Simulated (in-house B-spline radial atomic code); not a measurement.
Settings and results of a run for Cf61+ (with a hole in an inner shell). Level of theory: Dirac-Hartree-Fock, average of the jj configuration, Fermi nucleus of rms radius 5.84348 fm; calculated with a radial B-spline atomic code at the basis-set limit.

In the input, a minus or plus after the letter marks the j = l - 1/2 or j = l + 1/2 subshell.

Command:
```bash
python run_scf.py task.json out
```
Settings (nuclear radius in fm, mass in u):
```
Z                98
configuration    1s2 2s2 2p-2 2p+3 3s2 3p6 3d10 4s2 4p6 4d2
hamiltonian      dirac
method           hf
spin_polarised   False
nucleus          fermi
rms_radius       5.84348
atomic_mass      251.07959
speed_of_light   137.035999084
```

Output (hartree, bohr):
```
 radial grid: 55 intervals, B-splines of order 8, outer radius 1.6856 bohr

 iter        energy (Eh)    residual
    1      -29083.256620    1.47e+01
    2      -29274.062698    2.00e+00
    3      -29276.845485    8.55e-01
    4      -29277.378772    3.66e-01
    5      -29277.501996    5.19e-02
    6      -29277.504104    3.22e-04
    7      -29277.504104    5.06e-06
    8      -29277.504104    5.81e-08

 total energy                    -29277.50410
 kinetic                           38093.0363
 electron-nucleus                 -72005.7144
 electron-electron                  4635.1740

 first-order corrections (not in the total)
   Gaunt                            47.7175
   retardation                      -4.6917
   frequency dependence             -1.0965
   self-energy                      44.6128
   Uehling                         -12.4158
   Wichmann-Kroll                    0.7069
   recoil                            0.0391

 orbital      occ     eigenvalue          <r>       <r^2>       <1/r>       r_max    small
 1s1/2      2.000     -5146.3775    0.0123962 0.000217874     137.762    0.007213  1.48e-01
 2s1/2      2.000     -1105.9193    0.0509488  0.00314953     35.5087     0.04385  3.55e-02
 2p1/2      2.000     -1075.5341    0.0408602  0.00213535     35.4737      0.0307  3.57e-02
 2p3/2      3.000      -880.0255    0.0519954  0.00330052     24.5772      0.0404  2.93e-02
 3s1/2      2.000      -382.6770       0.1309   0.0197546     13.0834       0.123  1.28e-02
 3p1/2      2.000      -368.6098     0.122216   0.0175377     12.9914      0.1132  1.27e-02
 3p3/2      4.000      -320.1997     0.140391    0.022932     10.1653      0.1316  1.11e-02
 3d3/2      4.000      -298.9624     0.120424    0.016934     9.98118      0.1003  1.08e-02
 3d5/2      6.000      -289.1889     0.125869   0.0183725      9.4289      0.1051  1.03e-02
 4s1/2      2.000      -180.6755     0.263508   0.0783584     6.14481      0.2607  5.63e-03
 4p1/2      2.000      -173.8179     0.258102   0.0757896     6.06612      0.2545  5.56e-03
 4p3/2      4.000      -157.5976     0.284817   0.0919963      5.0851      0.2832  5.00e-03
 4d3/2      0.800      -148.3962     0.270643   0.0839906     4.97166      0.2653  4.83e-03
 4d5/2      1.200      -145.1184     0.277983   0.0884223     4.77597      0.2731  4.69e-03
```

Run time, properties included: 0.33 s on 1 thread of Intel(R) Xeon(R) 6975P-C, with other jobs on the host.

For the Dirac Hamiltonian the kinetic term is c α·p + (β - 1)c².
